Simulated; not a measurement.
Stepwise reaction of `C[O][Zn][O]C` with ammonia, as a gas-phase model of exchange steps in deposition or etching. ΔE in kJ/mol; ΔG adds harmonic PBE0-D4 terms to CCSD(T)/CBS, at 1 bar.

Isolated molecules relaxed with PBE0-D4/def2-TZVP; ΔE leaves out vibrations. CBS: MP2 limit from def2 TZ/QZ plus the TZ coupled-cluster correction, frozen cores. This one scheme is used for every species. DFT in def2-TZVPP. B3LYP here is the variant with VWN-RPA as its local correlation; programs differ in this. Scalar relativity is left out up to krypton. Each species was taken in one conformer, which may not be the lowest.

| step | reaction | PBE-D4 | B3LYP-D4 | ωB97M-V | CCSD(T)/CBS | ΔG(500 K) |
| --- | --- | --- | --- | --- | --- | --- |
| 2 | `C[O][Zn][NH2]` + NH₃ → `[NH2][Zn][NH2]` + CH₃OH | 15.2 | 17.9 | 13.8 | 15.1 | 14.5 |

Q: Give the row of step 1, `C[O][Zn][O]C` + NH₃ → `C[O][Zn][NH2]` + CH₃OH. (An estimate is asked.)

A: The calculation gave: 
```csv
step,reaction,PBE-D4,B3LYP-D4,ωB97M-V,CCSD(T)/CBS,ΔG(500 K)
1,`C[O][Zn][O]C` + NH₃ → `C[O][Zn][NH2]` + CH₃OH,10.6,14.0,10.4,12.8,6.9
```

Q: By hand: ΔE of the 2 steps together at CCSD(T)/CBS.

A: (12.8) + (15.1) = 27.9 kJ/mol, or 13.9 kJ/mol a step.

In ΔE the steps differ by no more than 2.3 kJ/mol. All are uphill at CCSD(T)/CBS. ΔG lies between 6.9 and 14.5 kJ/mol a step. PBE-D4 differs from CCSD(T)/CBS by -2.2 to 0.1 kJ/mol a step. Isolated molecules leave out the surface, adducts and barriers. Largest T1 diagnostic: 0.017.

Wall times of runs on species here (4 to 11 atoms): PBE-D4/def2-TZVPP single point (5 runs), 0.8 to 2.7 s each; B3LYP-D4/def2-TZVPP single point (5 runs), 0.83 to 6 s each; wB97M-V/def2-TZVPP single point (5 runs), 1.9 to 14 s each; PBE0-D4/def2-TZVP vibrational analysis (5 runs), 7.5 s to 3 min each. They ran on 2 to 4 threads of various AMD EPYC and Arm Neoverse processors (where recorded). Some hosts were shared, and the program was a development build.
